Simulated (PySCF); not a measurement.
A PySCF script (with the pyscf-properties extension) for the NMR shieldings of `InChI=1S/C4H15NSeSi2/c1-5(7)3-4-8-6-2/h3-4,8H2,1-2,7H3`, on a GFN2-xTB geometry:

```python
import basis_set_exchange as bse
import numpy as np
from pyscf import gto, dft
from pyscf.prop import nmr

atoms = """
C     4.539437    0.445934   -0.553769
Se    2.642223    0.826670   -0.824005
Si    1.838325   -0.571489    0.786809
C    -0.018704   -0.235140    0.941710
C    -0.705270   -0.110533   -0.421244
N    -2.120074    0.137879   -0.350117
C    -2.465401    1.475980    0.060635
Si   -3.237491   -1.153317   -0.146493
H     4.720484   -0.610780   -0.728623
H     4.818321    0.716528    0.460380
H     5.097492    1.044835   -1.267518
H     2.116957   -1.954582    0.384935
H     2.553844   -0.284544    2.034880
H    -0.489053   -1.042270    1.503290
H    -0.177454    0.683817    1.507617
H    -0.230417    0.708733   -0.983287
H    -0.554979   -1.034575   -0.984475
H    -2.264600    1.659324    1.122802
H    -3.525998    1.642779   -0.113871
H    -1.893969    2.200168   -0.526072
H    -4.521335   -0.632294   -0.613494
H    -2.722582   -2.245436   -0.970100
H    -3.404509   -1.640703    1.235966
"""
names = dict.fromkeys(["C", "Se", "Si", "N", "H"], "pcSseg-1")
basis = {el: gto.basis.parse(bse.get_basis(n, elements=[el], fmt="nwchem")) for el, n in names.items()}
mol = gto.M(atom=atoms, basis=basis, charge=0, verbose=0)
mf = dft.RKS(mol, xc="PBE0")
mf.grids.level = 2
mf.grids.alignment = dft.numint.BLKSIZE   # the property module wants whole blocks of grid points
mf.conv_tol = 1e-9
mf.kernel()

calc = nmr.RKS(mf)   # GIAO
C = mf.mo_coeff
Co = C[:, mf.mo_occ > 0]
resp = mf.gen_response(singlet=True, hermi=2)
def vind(x):   # induced exchange potential for any number of trial vectors
    d = np.einsum("pi,xij,qj->xpq", C, 2 * x.reshape(-1, C.shape[1], Co.shape[1]), Co, optimize=True)
    return np.einsum("xpq,pi,qj->xij", resp(d - d.transpose(0, 2, 1)), C, Co, optimize=True).ravel()
mo1, _ = nmr.rhf.solve_mo1(calc, with_cphf=vind)
sigma = calc.kernel(mo1)
for i, s in enumerate(sigma):   # ppm
    print("%2d %-2s %9.2f" % (i, mol.atom_pure_symbol(i), np.trace(s) / 3))
```

**Question.** Give the expected output.

**Answer.** 
```
 0 C     177.70
 1 Se   2131.63
 2 Si    372.70
 3 C     175.96
 4 C     131.66
 5 N     241.29
 6 C     148.26
 7 Si    398.70
 8 H      29.80
 9 H      29.79
10 H      29.90
11 H      26.79
12 H      26.84
13 H      31.00
14 H      30.03
15 H      29.02
16 H      28.45
17 H      28.77
18 H      28.92
19 H      29.43
20 H      27.17
21 H      27.14
22 H      26.90
```

These numbers come from an equivalent density-fitted implementation of the same equations, which agrees with the script to about 0.01 ppm for H and up to a few tenths of a ppm for heavy atoms, so last digits may differ.

Relativistic effects, spin–orbit coupling among them, are left out; they matter for Se and for the light atoms bonded to it.

Size and cost of the density-fitted run: 249 basis functions, 2.5 min wall time on 1 thread of an Arm Neoverse N1, shared host; peak memory 1.2 GiB.
